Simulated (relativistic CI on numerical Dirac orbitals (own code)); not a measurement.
# Db75+: sensitivity of the levels to the model

Base calculation: Dirac-Coulomb-Breit CI, KLI orbitals optimised for each configuration, model QED (radiative potential, 1s self-energy scaled to tabulated hydrogen-like ionisation energies), unscaled Slater integrals.

Configurations in the expansion (outside the closed core [Ar]): 3d10 4s2, 3d10 4s 4p, 3d10 4p2, 3d10 4s 4d, 3d10 4s 4f, 3d10 4d2, 3d10 4p 4d, 3d10 4f2, 3d10 4p 4f, 3d10 4d 4f, 3d10 4s 5s, 3d10 4s 5p, 3d10 4s 5d, 3d10 4s 5f, 3d10 4s 5g, 3d10 4s 6s, 3d10 4s 6p, 3d9 4s2 4p, 3d10 4s 6d, 3d10 4s 6f, 3d10 4s 7s, 3d9 4s2 4d, 3d9 4s2 4f, 3d9 4s2 5s, 3d9 4s2 5p, 3d9 4s2 5d. Double excitations out of closed p, d and f shells are left out; levels of such configurations are missing from the list, as are those of other unlisted configurations, and high levels can miss mixing partners. These lack a partner that the ground configuration has and come out too high: 3d9 4s2 4p, 3d9 4s2 4d, 3d9 4s2 4f, 3d9 4s2 5s, 3d9 4s2 5p.

Variants: (1) Breit term removed; (2) only the first 3 configurations. Shifts of the energy above 3d10 4s2 1S_0, in eV, for the lowest level and the first level of each name with at least 55 % of one term (blank where a level changes its place among those of its configuration and J or its character, or is not in the variant):

| Level | Base | Δ(1) | Δ(2) |
| --- | --- | --- | --- |
| 3d10 4s2 1S_0 | 0.00 | 0.00 | 0.00 |
| 3d10 4s 4p 3P°_0 | 167.82 | -5.18 | -0.32 |
| 3d10 4s 4p 3P°_1 | 181.66 | -4.98 | +0.35 |
| 3d10 4p2 3P_0 | 380.49 | -10.23 | +0.06 |
| 3d10 4s 4p 3P°_2 | 835.65 | +1.33 | -0.32 |
| 3d10 4s 4p 1P°_1 | 862.77 | +1.26 | +1.34 |
| 3d10 4p2 3P_1 | 1035.87 | -3.69 | -0.33 |
| 3d10 4p2 1D_2 | 1037.77 | -3.24 | +4.90 |
| 3d10 4s 4d 3D_1 | 1109.15 | +2.50 |  |
| 3d10 4s 4d 3D_2 | 1118.43 | +2.53 |  |
| 3d10 4s 4d 3D_3 | 1235.53 | +4.70 |  |
| 3d10 4s 4d 1D_2 | 1249.46 | +4.44 |  |
| 3d10 4p 4d 3F°_2 | 1285.41 | -2.30 |  |
| 3d10 4s 4f 3F°_2 | 1512.60 | +5.56 |  |

At this charge energies of transitions that change n are usually good to better than 1 %, and those within a shell (Δn = 0) to a few per cent.

Ionisation energy from the two ground configurations alone: base 6654.46 eV; Breit term removed 6663.21 eV. The NIST ASD value (theoretical) is 6650 eV.

LS names give the leading component of a level, which can be under half, so a name can repeat, a term be missing and a line seem to break the LS rules.

Timing: 3 timed runs behind this took 0.08 to 1.7 s of wall time each, on one thread of Arm Neoverse V2. The hosts were shared with other jobs.
